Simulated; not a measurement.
Polarisabilities and homonuclear dispersion coefficients (atomic units). All-electron calculation, scalar-relativistic Kohn-Sham, LDA (Slater exchange, Perdew-Wang correlation), spin-unpolarised, spherical densities, finite nucleus; Fermi nuclear charge, rms radius of each element as measured or else 0.836 A^(1/3) + 0.57 fm. Program: a radial shooting solver on a logarithmic mesh with Libxc functionals. Response by self-consistent Sternheimer equations with the Hartree and adiabatic LDA kernel, the relativistic mass of each level held fixed and spin-orbit coupling left out. For heavy and open-shell atoms this level of theory can miss by tens of per cent. "Uncoupled" leaves out the induced potential. Quadrupole and octupole values are given only where no p, d or f shell is open.

species	configuration	alpha1 (bohr^3)	alpha1, uncoupled	alpha2 (bohr^5)	alpha3 (bohr^7)	C6	C8	recommended alpha1
Pt	[Xe] 4f14 5d9 6s1	38.16	73.04	-	-	368.1	-	48 +/- 4
Au+	[Xe] 4f14 5d10	14.24	24.77	140.5	753.6	106.7	2707	-
Hg2+	[Xe] 4f14 5d10	8.161	13.60	46.03	207.8	53.77	990.8	-
Tl3+	[Xe] 4f14 5d10	5.379	8.719	21.24	80.66	31.65	459.9	-
Pb4+	[Xe] 4f14 5d10	3.849	6.126	11.66	37.95	20.44	246.2	-
Bi5+	[Xe] 4f14 5d10	2.907	4.568	7.131	20.21	14.05	144.9	-
Po6+	[Xe] 4f14 5d10	2.282	3.552	4.689	11.73	-	-	-
At7+	[Xe] 4f14 5d10	1.843	2.847	3.251	7.265	7.518	60.26	-
Rn8+	[Xe] 4f14 5d10	1.522	2.337	2.345	4.724	5.746	41.42	-

Recommended values: Schwerdtfeger and Nagle, table of static dipole polarisabilities (2023 update), measured or computed.

Beside tabulated values, note that spin-unpolarised runs miss the spin-polarisation part of the exchange energy of open shells.

Run times: 9 timed runs behind this took 1.2 to 5.3 s of wall time each (median 1.4 s), on one thread (processor not recorded).
